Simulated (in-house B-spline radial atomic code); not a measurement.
## Solving the quasi-particle equation for 6p of Th⁴⁺

Configuration [Xe] 4f14 5d10 6s2 6p6, start HSE06; correlation leaves out the 14 deepest shells. Computed with a B-spline radial code for spherical atoms: all electrons, scalar-relativistic (spin-free one-electron X2C), finite nucleus, each spin shell either full or empty, empty states to l = 9 with an (l + 1/2)⁻⁴ tail; G0W0 by contour deformation at full frequency.

Spin-orbit coupling, left out, splits p levels strongly here.

Spin-orbit coupling splits this shell strongly; the level is its average.

At the mean-field level ε = -56.423 eV the matrix elements are Σx = -26.229 eV, v_xc = -22.061 eV and Σc(ε) = -0.966 eV, and the slope of the correlation self-energy is dΣc/dω = -0.0444. The quasi-particle energy solves E = ε + Σx − v_xc + Σc(E).

Task: What does the linearised equation give?

Result: Z = 1/(1 − dΣc/dω) = 1/1.0444 = 0.9575. The first-order shift is Σx − v_xc + Σc(ε) = -26.229 − (-22.061) + (-0.966) = -5.134 eV, so E ≈ ε + Z × shift = -56.423 + 0.9575 × (-5.134) = -61.339 eV.

Task: How does that compare with the full solution and with static screening?

Result: Solving the equation at full frequency dependence gives E = -61.325 eV, where Σc = -0.734 eV and the weight is 0.951; the linearised value is off by 14 meV. Leaving Z out would give -61.557 eV. Static COHSEX puts -2.965 eV in place of Σc and gives -63.556 eV, 2.23 eV deeper.

Timing: the run behind this took 2.6 s of wall time on one thread of Arm Neoverse N1. The host was shared with other jobs.
